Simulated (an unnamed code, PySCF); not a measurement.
C4H9NO, charge -1, doublet, geometry from GFN2-xTB (a state made from the parent by changing its charge; the spin is typed, not shown lowest) (in this run its highest filled SCF level lies above zero, so its values depend strongly on the basis, on diffuse functions most of all). Base run: PBE0/STO-3G run with PySCF.

Input for PySCF:
```python
from pyscf import gto, scf, dft

mol = gto.Mole()
mol.atom = '''
    C    -1.32804898    0.28654700   -0.99739366
    N    -0.54716568    0.48378375    0.21435778
    C    -1.27371006   -0.02765360    1.35459525
    C     0.78613441   -0.17415930    0.13577455
    C     1.78528448    0.75835967   -0.53003741
    O     0.85373228   -1.46358153   -0.02632778
    H    -2.29508084    0.80576201   -0.92112488
    H    -0.77365157    0.70545596   -1.83755124
    H    -1.52022664   -0.77971394   -1.20485894
    H    -0.69318679    0.17802262    2.25515176
    H    -1.44127628   -1.11674660    1.29696746
    H    -2.24995037    0.47050717    1.43696649
    H     2.79662508    0.38295767   -0.36175633
    H     1.65761230    0.85615742   -1.62777069
    H     1.70147761    1.76120120   -0.10353830
'''
mol.basis = 'sto-3g'
mol.charge = -1
mol.spin = 1
mol.verbose = 4
mol.build()

mf = dft.UKS(mol)
mf.xc = 'pbe0'
mf.kernel()
```

The same geometry, method and basis name were run in the unnamed code and PySCF, at each program's defaults and at the settings that a row names. The base is PySCF at its defaults. Differences at the defaults can come from grids, fitting, cores and function types together.

```csv
code and settings,ΔE vs base (µEh),basis functions,E (Eh),SCF cycles
"PySCF, defaults (exact integrals, its default grid, spherical functions)",0.0,39,-283.64717,11
"unnamed code, defaults (factorised integrals, its default grid, spherical functions)",4.6,39,-283.64717,-
"PySCF, density fitting with def2-universal-jkfit",-1700,39,-283.64887,11
"PySCF, fine grid",-2.9,39,-283.64717,11
"unnamed code, high accuracy",-2.9,39,-283.64717,-
```

Open shells are given as the SCF converged; they aren't shown to be the lowest states, and a large step between rows can be another state.
